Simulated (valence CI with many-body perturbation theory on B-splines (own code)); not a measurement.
The numbers below are computed, except where a source is named.
**Fm50+: what each term of the Hamiltonian does**

Method: valence CI with perturbative core correlation (CI+MBPT): four valence electrons over a frozen Dirac-Fock core [Kr] 4d10, radial functions for each j: 8 s, 8 p, 9 d, 9 f, 6 g, 3 h, 2 i, with the one-electron correlation potential Σ1 (screened to all orders), the two-electron term Σ2, the three-electron term Σ3, Breit, model QED; selected single and double excitations, second order for the rest, scaled by the run's own slope (own B-spline code, finite nucleus).

The last digits are not significant, and no measured levels were compared; by estimate large intervals hold to a few tenths of a per cent, small ones and those within an open d or f shell to about a per cent. Core correlation moves these levels by up to 12000 cm⁻¹, and in measured spectra 5 to 20 % of such shifts remained as error; rates that hang on mixing are uncertain with them. Only levels of the ground parity were solved; by the run's estimate the other parity begins above the list, which can be wrong where configurations are misplaced.

Each rung adds one term. CI alone is the Dirac-Coulomb CI over the frozen core; QED comes last and gives the full result, which names the levels. Energies are above (4f5/2^4) J=4 on the same rung, in cm⁻¹.

Levels are named by their leading jj configuration (3d3/2^4 stands for four electrons in 3d with j = 3/2), which in mixed levels can hold well under half, so a name can repeat and another be missing. Letters in brackets count levels of one name in rising energy.

```
                    Level  CI alone    + Σ1    + Σ2    + Σ3  + Breit    Full
            (4f5/2^4) J=2     51049   51072   47398   48286    50450   50432
  (4f5/2^3 4f7/2) J=5 [a]    155386  156734  159786  159979   153679  154342
            (4f5/2^4) J=0    159673  159880  152573  153381   157795  157815
  (4f5/2^3 4f7/2) J=4 [a]    185610  186939  188320  188610   183577  184210
  (4f5/2^3 4f7/2) J=1 [a]    195260  196629  196855  197890   194952  195602
  (4f5/2^3 4f7/2) J=6 [a]    203926  205391  207725  207760   197991  198688
      (4f5/2^3 4f7/2) J=7    214955  216381  218108  218062   206625  207295
  (4f5/2^3 4f7/2) J=3 [a]    211393  212783  213223  213891   208936  209587
      (4f5/2^3 4f7/2) J=8    222431  223840  225455  225681   212254  212911
  (4f5/2^3 4f7/2) J=2 [a]    215020  216411  215609  216340   212379  213029
  (4f5/2^3 4f7/2) J=3 [b]    221433  222837  221374  222456   218842  219496
  (4f5/2^3 4f7/2) J=2 [b]    233758  235216  234965  234533   230101  230777
  (4f5/2^3 4f7/2) J=5 [b]    256553  258046  256871  257235   249645  250325
  (4f5/2^3 4f7/2) J=4 [b]    286074  287612  283716  285846   279496  280182
  (4f5/2^3 4f7/2) J=1 [b]    305417  306960  302125  303245   302071  302751
  (4f5/2^3 4f7/2) J=4 [c]    327789  329538  326034  326808   320738  321515
  (4f5/2^3 4f7/2) J=6 [b]    335323  337239  334642  335527   326650  327411
(4f5/2^2 4f7/2^2) J=6 [a]    343078  345471  349404  349598   337176  338423
  (4f5/2^3 4f7/2) J=5 [c]    355312  357187  352994  353921   346544  347370
```

Question: How does the ionisation energy move along the ladder, and which term matters most?

Answer: CI alone 2715.1, + Σ1 2719.0, + Σ2 2730.4, + Σ3 2730.4, + Breit 2729.0, + QED 2729.3 eV. The largest step is Σ2, 11.3 eV. NIST lists 2680 ± 140 eV (theoretical).

The run behind this took 4.4 min (wall time) on one thread of Intel Xeon at 2.3 GHz. The host was shared with other jobs.
